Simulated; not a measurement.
Task: Species: the actinium ion Ac2.25+. Configuration: [Hg] 7s2 6p(up 2.5, down 2.25) (fractional occupations, a model configuration). All-electron calculation, scalar-relativistic Kohn-Sham, PBE, spin-polarised, spherical densities, finite nucleus; Fermi nuclear charge, rms radius 5.6697 fm. Program: a radial shooting solver on a logarithmic mesh with Libxc functionals. Some entries of the table are withheld. Estimate them.

orbital  occ.  eigenvalue (eV)  <r> (bohr)  <1/r> (bohr^-1)
1s up       1        -107011.8     0.01433            115.7
1s down     1        -107011.8     0.01433            115.7
2s up       1        -19775.79     0.06021            27.25
2s down     1        -19775.79     0.06021            27.25
2p up       3        -16620.86     0.05562            23.16
2p down     3        -16620.85     0.05562            23.16
3s up       1        -4948.350      0.1553            10.07
3s down     1        -4948.344      0.1553            10.07
3p up       3        -4064.253      0.1588            8.909
3p down     3        -4064.246      0.1588            8.909
3d up       5        -3255.302      0.1442            8.297
3d down     5        -3255.295      0.1442            8.297
4s up       1        -1246.014      0.3378            4.380
4s down     1        -1246.004      0.3378            4.380
4p up       3        -956.6689      0.3625            3.884
4p down     3        -956.6587      0.3625            3.884
4d up       5        -651.3141      0.3773            3.507
4d down     5        -651.3028      0.3773            3.507
4f up       7        -322.8097      0.3787            3.154
4f down     7        -322.7976      0.3787            3.154
5s up       1        -284.2920      0.7142            1.943
5s down     1        -284.2662      0.7142            1.943
5p up       3        -196.9384      0.8042            1.680
5p down     3        -196.9135      0.8042            1.680
5d up       5        -101.8060      0.9582            1.374
5d down     5        -101.7641      0.9578            1.375
6s up       1         -61.0941       1.573           0.8332
6s down     1         -60.9110       1.572           0.8338
6p up     2.5         -39.6529       1.894              (1)
6p down  2.25         -39.4538       1.895              (2)
7s up       1         -17.9985       3.482           0.3649
7s down     1         -17.9567       3.488           0.3640

Result: 
(1) 6p up <1/r> (bohr^-1): 0.6801
(2) 6p down <1/r> (bohr^-1): 0.6799

Time and hardware: the run behind this took 0.41 s of wall time on one thread (processor not recorded).
